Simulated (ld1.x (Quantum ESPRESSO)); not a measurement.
Pa: ultrasoft pseudisation with PBEsol, scalar-relativistic reference atom.

```json
{
  "Element": "protactinium (Pa)",
  "Generator": "ld1.x (Quantum ESPRESSO) 7.5",
  "Type": "ultrasoft",
  "Functional": "PBEsol",
  "Relativity": "scalar-relativistic",
  "Frozen core": "[Rn]",
  "Valence charge": "5",
  "Reference configuration": "5f2 6d1 7s0.5 7p0 (charge +1.5)",
  "Partial waves": "7s (bound): rcut 3.45, rcutus 3.80 bohr; 7s channel at -0.3 Ry: rcut 3.45, rcutus 3.80 bohr; 7p (bound, empty): rcut 3.30, rcutus 3.50 bohr; 7p channel at 0.35 Ry: rcut 3.30, rcutus 3.50 bohr; 6d (bound): rcut 3.40, rcutus 3.65 bohr; 6d channel at -0.35 Ry: rcut 3.40, rcutus 3.65 bohr; 5f (bound): rcut 1.65, rcutus 2.15 bohr; 5f channel at -0.5 Ry: rcut 1.65, rcutus 2.15 bohr",
  "Local potential": "all-electron potential smoothed inside 2.15 bohr (lloc = -1)",
  "Core correction": "Bessel-smoothed model core, default radius (core density twice the valence density)",
  "Augmentation charge": "built from norm-conserving waves at rcut, not smoothed further"
}
```

All-electron outer shells of the reference configuration (PBEsol, scalar-relativistic, ld1.x):

| shell | level (eV) | outermost node (bohr) | outermost maximum (bohr) |
| --- | --- | --- | --- |
| 6s | -55.06 | 0.80 | 1.39 |
| 6p | -31.71 | 0.91 | 1.65 |
| 7s | -11.80 | 1.78 | 3.33 |
| 5f | -11.60 | 0.45 | 1.11 |
| 6d | -10.84 | 1.10 | 2.37 |
| 7p | -7.50 | 2.21 | 4.32 |

(1) Does the generator finish with these settings?

Results:

(1) No. ld1.x (Quantum ESPRESSO) 7.5 stopped with "compute_chi: n is too large": near the origin the numerical χ = (ε − T − V_loc)φ did not join its small-r series within 0.05 bohr.

Time and hardware: the run behind this lasted 0.18 s of wall time on one thread (processor not recorded).
